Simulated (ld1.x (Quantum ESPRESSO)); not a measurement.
**Debugging a pseudopotential input (plutonium, ld1.x (Quantum ESPRESSO) 7.5)**

Command:

```bash
ld1.x < Pu.in > Pu.out
```

Input:

```
&input
   title='Pu', zed=94., rel=1, dft='PBESOL', iswitch=3,
   config='[Rn] 5f6 6d0 7s2 7p0',
   nld=4, rlderiv=4.75, eminld=-6.0, emaxld=5.0, deld=0.02
 /
 &inputp
   pseudotype=4, tm=.true., lloc=-1, rcloc=1.45,
   nlcc=.true., rcore=1.30,
   file_pseudopw='Pu.UPF', file_wfcaegen='ae.wfc', file_wfcncgen='nc.wfc', file_beta='beta', file_chi='chi', file_wfcusgen='us.wfc'
 /
8
6S  1  0   2.00   0.00  1.80  2.10  0.0
7S  2  0   2.00   0.00  1.80  2.10  0.0
6P  2  1   6.00   0.00  2.40  3.15  0.0
7P  3  1   0.00   0.00  2.40  3.15  0.0
6D  3  2   0.00   0.00  3.90  4.40  0.0
6D  3  2   0.00   0.55  3.90  4.40  0.0
5F  4  3   6.00   0.00  1.40  1.70  0.0
5F  4  3   0.00   0.30  1.40  1.70  0.0
 &test
   configts(1)='5f6 6s2 6p6 6d0 7s2 7p0'
 /
```

This is an input that runs to its end, with one change: pseudotype changed from 3 to 4. The unchanged file is no sound one. An occupied level of the Bessel-basis test differs from the generator's by 1.17 Ry, so cutoffs and ghosts were not judged. Its overlap operator is not positive definite in a basis up to 400 Ry (lowest eigenvalue p -0.71, d -5.09), so the file is unfit for use: the generalised eigenproblem breaks down once the basis is large enough, and its test numbers describe a broken file. The potential misses its own reference levels by up to 1.0 eV, so it is not fit for use.

Q: How does the run end?

A: The program refuses the input: "ld1_readin: specify correct pseudotype".

```
Program LD1 v.7.5

 %%%%%%%%%%%%%%%%%%%%%%%%%%%%%%%%%%%%%%%%%%%%%%%%%%%%%%%%%%%%%%%%%%%%%%%%%%%%%%
     Error in routine ld1_readin (1):
     specify correct pseudotype
 %%%%%%%%%%%%%%%%%%%%%%%%%%%%%%%%%%%%%%%%%%%%%%%%%%%%%%%%%%%%%%%%%%%%%%%%%%%%%%

     stopping ...
```
